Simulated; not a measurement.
`OC1CB1F` and `FB1CC1F` differ in one atom or group.

PBE0-D4/def2-TZVP geometries, multiplicity 1. Each molecule was computed in one conformer, which needn't be the lowest.

```tsv
property	`OC1CB1F`
zero-point energy (PBE0-D4/def2-TZVP) / kJ/mol	165.5
HOMO–LUMO gap (PBE/def2-TZVPP) / eV	3.70
LUMO energy (B3LYP/def2-TZVPP) / eV	-1.15
size of the dipole moment (B3LYP/def2-TZVPP) / D	0.85
HOMO–LUMO gap (B3LYP/def2-TZVPP) / eV	5.74
LUMO energy (ωB97M-V/def2-TZVPP) / eV	1.18
```

Task: What does the change do to each property? (Estimate.)

Result: The calculation gave: 
```
                                        property  `FB1CC1F`  shift
  zero-point energy (PBE0-D4/def2-TZVP) / kJ/mol      133.6  -31.9
             HOMO–LUMO gap (PBE/def2-TZVPP) / eV       3.93   0.23
             LUMO energy (B3LYP/def2-TZVPP) / eV      -1.47  -0.32
size of the dipole moment (B3LYP/def2-TZVPP) / D       1.79   0.94
           HOMO–LUMO gap (B3LYP/def2-TZVPP) / eV       6.00   0.26
           LUMO energy (ωB97M-V/def2-TZVPP) / eV       0.90  -0.28
```

With PBE0 the HOMO falls by 0.59 eV and the LUMO falls by 0.34 eV, so the gap widens by about 0.25 eV. PBE moves the HOMO by -0.56 eV and ωB97M-V by -0.58 eV. The zero-point energy changes by -31.9 kJ/mol with -3 modes. Dipoles are sizes alone; their direction can turn.

B3LYP here is the variant with VWN-RPA as its local correlation; programs differ in this.

Positive LUMOs are unbound, so they and the gaps depend on the basis.

Wall times of runs on species here (8 to 9 atoms): PBE0-D4/def2-TZVPP single point (2 runs), 2.4 to 3.4 s each; B97M-V/def2-TZVPP single point (2 runs), 7.5 to 12 s each; wB97M-V/def2-TZVPP single point (2 runs), 9 to 14 s each; PBE0-D4/def2-TZVP relaxation (2 runs), 24 to 40 s each; PBE0-D4/def2-TZVP vibrational analysis (2 runs), 91 s to 2.4 min each. They ran on 2 threads of Arm Neoverse V1 or Arm Neoverse V2. The hosts were shared with other jobs. The program was a development build.
